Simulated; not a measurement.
Lr32+, configuration [Xe] 4f14 5d3 (the NIST ground configuration).

Calculated with a radial shooting solver on a logarithmic mesh with Libxc functionals: scalar-relativistic Kohn-Sham, exchange-only LDA, spin-polarised, spherical densities, point nucleus; open shells are filled with parallel spins first (spin-orbit coupling, left out, can overturn this in heavy ions).

Energy parts (hartree):
| part | energy |
|---|---|
| total | -37074.5445 |
| kinetic | 46557.9231 |
| electron-nucleus | -93991.1462 |
| Hartree | 10873.7469 |
| exchange | -515.0683 |

Orbitals (lengths in bohr, moments of r in powers of bohr; <r^-3> diverges for s and p1/2; r(max) is where P^2 peaks; r(90%) holds 90 % of the orbital's charge):
orbital  occ.  eigenvalue (hartree)    r(max)      <r^2>  <r^-3>  r(90%)
1s up       1             -5703.939  0.006458  0.0001857       -  0.0214
1s down     1             -5703.937  0.006458  0.0001857       -  0.0214
2s up       1             -1144.898   0.04004   0.002734       -  0.0752
2s down     1             -1144.855   0.04004   0.002734       -  0.0752
2p up       3             -911.2835   0.03567   0.002641   78210  0.0761
2p down     3             -911.2442   0.03567   0.002641   78210  0.0761
3s up       1             -325.0866    0.1145    0.01759       -   0.182
3s down     1             -325.0617    0.1145    0.01759       -   0.182
3p up       3             -261.9029    0.1205    0.01996   19910   0.196
3p down     3             -261.8769    0.1205    0.01996   19910   0.196
3d up       5             -217.2757   0.09911    0.01680    1961   0.185
3d down     5             -217.2403   0.09911    0.01680    1961   0.185
4s up       1             -112.8171    0.2531    0.07865       -   0.377
4s down     1             -112.7735    0.2531    0.07864       -   0.377
4p up       3             -92.14410    0.2765    0.09512    5646   0.417
4p down     3             -92.09959    0.2766    0.09506    5647   0.417
4d up       5             -75.05193    0.2783     0.1016   521.6   0.438
4d down     5             -75.00000    0.2783     0.1015   521.9   0.437
4f up       7             -58.25551    0.2353    0.09269   122.9   0.432
4f down     7             -58.20402    0.2352    0.09249   123.0   0.431
5s up       1             -50.63680    0.5011     0.2894       -   0.711
5s down     1             -50.44827    0.5004     0.2885       -   0.710
5p up       3             -43.24324    0.5559     0.3548    1797   0.789
5p down     3             -43.02682    0.5550     0.3541    1806   0.788
5d up       3             -36.50466    0.5971     0.4142   161.7   0.858
5d down     0             -36.27879    0.5962     0.4138   162.2   0.858

The highest occupied level is 5d up at -993.34 eV. Spin moment in Bohr magnetons: 3. For comparison, the ionisation energy in NIST's Atomic Spectra Database is 1020 eV (theoretical). In exact Kohn-Sham theory the highest level is minus the ionisation energy, but local and semilocal functionals leave it too shallow, through self-interaction and a potential that decays too fast; potentials with the right tail come closer.

Time and hardware: the calculation behind this took 0.31 s on one thread (processor not recorded).
